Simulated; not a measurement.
Reactions of `[F][Ti]([F])([Cl])[Br]`.

Gas-phase electronic energies from the program, PBE0-D4/def2-TZVP geometries. CCSD(T)/CBS is the MP2 limit (def2-TZVPP, def2-QZVPP) plus CCSD(T) − MP2 in def2-TZVPP, frozen cores. Functionals use def2-TZVPP. def2 core potentials past Kr. For Br, Ga, Hf, I, Se, Ti outer-core shells are correlated without core-valence functions, which leaves a few kJ/mol of doubt a bond. Scalar relativity is left out up to krypton. One conformer a species, not always the lowest.

| reaction | CCSD(T)/CBS(def2) (kcal/mol) |
| --- | --- |
| `[F][Ti]([F])([Cl])[Br]` + `[F][Hf]([F])([F])[I]` → `[F][Ti]([F])([Cl])[I]` + `[F][Hf]([F])([F])[Br]` | -0.9 |
| `[F][Ti]([F])([Cl])[Br]` + `CSC(O)[SiH3]` → `C[S][Ti]([F])([F])[Cl]` + `OC([SiH3])Br` | 11.3 |
| `[F][Ti]([F])([Cl])[Br]` + `[OH][Ga]([Br])[Br]` → `[F][Ti]([F])([Br])[Br]` + `[OH][Ga]([Cl])[Br]` | ? |
| `[F][Ti]([F])([Cl])[Br]` + `CC(C)=CCl` → `[F][Ti]([F])([Cl])[Cl]` + `CC(C)=CBr` | -0.9 |
| `[F][Ti]([F])([Cl])[Br]` + `[OH][Al]([OH])[SeH]` → `[F][Ti]([F])([Cl])[SeH]` + `[OH][Al]([OH])[Br]` | 0.1 |

Problem. Fill in the missing values. (Estimate.)

Solution. Computed: `[F][Ti]([F])([Cl])[Br]` + `[OH][Ga]([Br])[Br]` → `[F][Ti]([F])([Br])[Br]` + `[OH][Ga]([Cl])[Br]`: +2.2 kcal/mol.

Largest T1 diagnostic: 0.025, for `C[S][Ti]([F])([F])[Cl]`.

Wall times of runs on species here (5 to 13 atoms): PBE0-D4/def2-TZVPP single point (16 runs), 1.3 to 7.5 s each on 2 to 8 threads, plus one NVIDIA H100 GPU for one of the runs; CCSD(T)/def2-QZVPP single point, 2.6 min on one NVIDIA H100 GPU, with 3 threads. They ran on various AMD EPYC, Arm Neoverse and Intel Xeon processors (where recorded). Some hosts and some GPUs were shared with other jobs. The program was a development build.
